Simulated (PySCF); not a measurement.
C7H7N.
Numbering: `[CH2:1]=[CH:2][c:3]1[cH:4][cH:5][cH:6][cH:7][n:8]1` (hydrogens: H9, H10 on C1; H11 on C2; H12 on C4; H13 on C5; H14 on C6; H15 on C7)

Structure used (PBE0-D3(BJ)/def2-SVP), in Å, numbered top down from 1:
```xyz
15
C7H7N angstrom
C      2.853    0.095    0.434
C      1.825   -0.689    0.095
C      0.430   -0.226    0.030
C     -0.592   -1.117   -0.333
C     -1.904   -0.658   -0.387
C     -2.160    0.675   -0.080
C     -1.076    1.485    0.270
N      0.175    1.056    0.324
H      2.681    1.146    0.683
H      3.874   -0.291    0.471
H      1.992   -1.742   -0.154
H     -0.350   -2.156   -0.567
H     -2.716   -1.334   -0.666
H     -3.172    1.084   -0.108
H     -1.240    2.541    0.518
```

All values: PBE0/pcSseg-1 and CAM-B3LYP/def2-SVPD (PySCF, non-relativistic), on one gas-phase PBE0-D3(BJ)/def2-SVP geometry that isn't relaxed in the solvent. The solvent is an IEF-PCM continuum (van der Waals radii × 1.2). Only the electrostatic response of the medium enters.

Gas phase at PBE0/pcSseg-1: HOMO -6.85 eV, LUMO -1.36 eV, dipole 1.84 D.

Question: What does the continuum do to the energy, the frontier levels and the dipole at PBE0/pcSseg-1 in chloroform, dichloromethane and dimethylsulfoxide?

Answer: 
| solvent | ε | E(solvent) − E(gas) (kJ/mol) | polarisation term (kJ/mol) | distortion of the solute (kJ/mol) | HOMO (eV) | LUMO (eV) | dipole (D) |
| --- | --- | --- | --- | --- | --- | --- | --- |
| chloroform | 4.711 | -14.35 | -16.33 | 1.98 | -6.90 | -1.41 | 2.48 |
| dichloromethane | 8.93 | -17.55 | -20.57 | 3.02 | -6.92 | -1.43 | 2.64 |
| dimethylsulfoxide | 46.83 | -20.96 | -25.36 | 4.40 | -6.94 | -1.45 | 2.81 |

The first energy column is the sum of the next two and covers electrostatics alone. From chloroform to dimethylsulfoxide the lowering changes by a factor 1.46, Onsager's factor (ε − 1)/(2ε + 1) by 1.36 and ε itself by 9.9.

Question: Which radius a makes the point-dipole formula ΔE = −[(ε − 1)/(2ε + 1)]·μ²/a³ give the value in dimethylsulfoxide, with the gas-phase dipole?

Answer: μ = 0.723 au and |ΔE| = 0.00798 Eh give a = 1.68 Å; the farthest nucleus lies 3.87 Å from the centroid of the nuclei, so such a sphere wouldn't even hold the nuclei. The formula assumes a rigid point dipole at the centre of a sphere.

Question: Give the dipole vector in the frame of the coordinates (D, pointing from negative to positive charge), gas and dimethylsulfoxide.

Answer: Gas (-1.34, -1.17, -0.47), solvent (-2.05, -1.78, -0.72). Its length changes by +53 % and its direction by less than 1°.

Question: Which Hirshfeld charges (PBE0/pcSseg-1) respond most in chloroform (means over atoms taken as equivalent)?

Answer: 
```csv
atoms,environment,gas (e),solvent (e),change
N8,pyridine-type nitrogen,-0.146,-0.165,-0.019
H13,aromatic hydrogen,+0.058,+0.066,+0.008
H12,aromatic hydrogen,+0.052,+0.060,+0.008
H14,aromatic hydrogen,+0.054,+0.062,+0.008
C1,terminal =CH2 carbon,-0.084,-0.092,-0.008
C3,substituted aromatic carbon,+0.059,+0.052,-0.007
H11,vinylic hydrogen,+0.045,+0.052,+0.007
H9,vinylic hydrogen,+0.043,+0.038,-0.005
```

Question: Which Mayer bond orders change most in chloroform?

Answer: 
| bond | length (Å) | gas | solvent | change |
| --- | --- | --- | --- | --- |
| C7–N8 | 1.324 | 1.522 | 1.510 | -0.012 |
| C1–C2 | 1.337 | 1.939 | 1.933 | -0.006 |
| C6–C7 | 1.398 | 1.374 | 1.380 | +0.006 |
| C3–C4 | 1.403 | 1.294 | 1.299 | +0.005 |
| C4–C5 | 1.391 | 1.436 | 1.431 | -0.005 |
| N8–C3 | 1.340 | 1.446 | 1.441 | -0.005 |
| C1–H9 | 1.093 | 0.931 | 0.934 | +0.003 |
| C7–H15 | 1.097 | 0.972 | 0.969 | -0.003 |

Question: How do the nuclear quadrupole coupling constants eQVzz/h respond in chloroform?

Answer: 
| nucleus | Q (barn) | gas (MHz) | solvent (MHz) | η gas | η solvent |
| --- | --- | --- | --- | --- | --- |
| 14N at N8 | 0.02044 | -5.31 | -5.18 | 0.30 | 0.28 |

Gas phase at CAM-B3LYP/def2-SVPD: HOMO -8.01 eV, LUMO -0.33 eV, dipole 1.90 D.

Question: What does the continuum do to the energy, the frontier levels and the dipole at CAM-B3LYP/def2-SVPD in chloroform and dichloromethane?

Answer: 
```json
{"solvent": "chloroform", "ε": "4.711", "E(solvent) − E(gas) (kJ/mol)": "-13.26", "polarisation term (kJ/mol)": "-15.37", "distortion of the solute (kJ/mol)": "2.11", "HOMO (eV)": "-8.03", "LUMO (eV)": "-0.36", "dipole (D)": "2.59"}
{"solvent": "dichloromethane", "ε": "8.93", "E(solvent) − E(gas) (kJ/mol)": "-16.27", "polarisation term (kJ/mol)": "-19.52", "distortion of the solute (kJ/mol)": "3.25", "HOMO (eV)": "-8.05", "LUMO (eV)": "-0.38", "dipole (D)": "2.76"}
```

Question: How does the static polarisability (CAM-B3LYP/def2-SVPD, frozen core, with the continuum's full static response) change?

Answer: 
```json
{"medium": "gas", "isotropic (au)": "91.3", "principal values (au)": "51.7, 91.5, 130.8", "⟨r²⟩ of the electrons (bohr²)": "940.9"}
{"medium": "chloroform", "isotropic (au)": "116.6", "principal values (au)": "64.1, 118.6, 167.1", "⟨r²⟩ of the electrons (bohr²)": "939.4"}
{"medium": "dichloromethane", "isotropic (au)": "122.5", "principal values (au)": "67.7, 125.1, 174.6", "⟨r²⟩ of the electrons (bohr²)": "939.1"}
```

The isotropic value in dichloromethane is 1.34 times the gas-phase one; no cavity-field correction is applied. ⟨r²⟩ is taken about the centre of nuclear charge.

Wall time of the runs with 15 atoms in the input: PBE0/pcSseg-1 NMR shielding (4 runs), 20 to 66 s each; TDDFT CAM-B3LYP/def2-SVPD (3 runs), 98 s to 2.7 min each. They ran on one thread (processor not recorded). This isn't a like-for-like benchmark.
